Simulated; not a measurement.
Charge is removed step by step from the 6p3/2 level of the hassium ion Hs2+, starting from [Hg] 5f14 6p(1/2: 2, 3/2: 4) 6d5 7s1. Method: Dirac Kohn-Sham, LDA (Slater exchange, Perdew-Wang correlation), spin-unpolarised, spherical densities, point nucleus; open shells fill j = l - 1/2 first; computed with a radial shooting solver on a logarithmic mesh with Libxc functionals.

removed (e) = 0: E - E(0) (eV) 0.000; eigenvalue (eV) -59.463; E minus straight line (eV) 0.000
removed (e) = 0.25: E - E(0) (eV) 15.281; eigenvalue (eV) -62.792; E minus straight line (eV) -1.276
removed (e) = 0.5: E - E(0) (eV) 31.401; eigenvalue (eV) -66.185; E minus straight line (eV) -1.711
removed (e) = 0.75: E - E(0) (eV) 48.378; eigenvalue (eV) -69.637; E minus straight line (eV) -1.290
removed (e) = 1: E - E(0) (eV) 66.224; eigenvalue (eV) -73.144; E minus straight line (eV) 0.000

Removing the whole electron costs 66.224 eV by Delta-SCF, against 59.463 eV from minus the eigenvalue at the starting occupation. Slater's transition state (half an electron removed) gives 66.185 eV. Integrating minus the eigenvalue over the occupation (Janak's theorem) gives 66.224 eV. The mean slope of the eigenvalue, de/dn, is 13.7 eV per electron.

Timing: 5 timed runs behind this needed 0.28 to 0.3 s of wall time each (median 0.29 s), on one thread (processor not recorded).
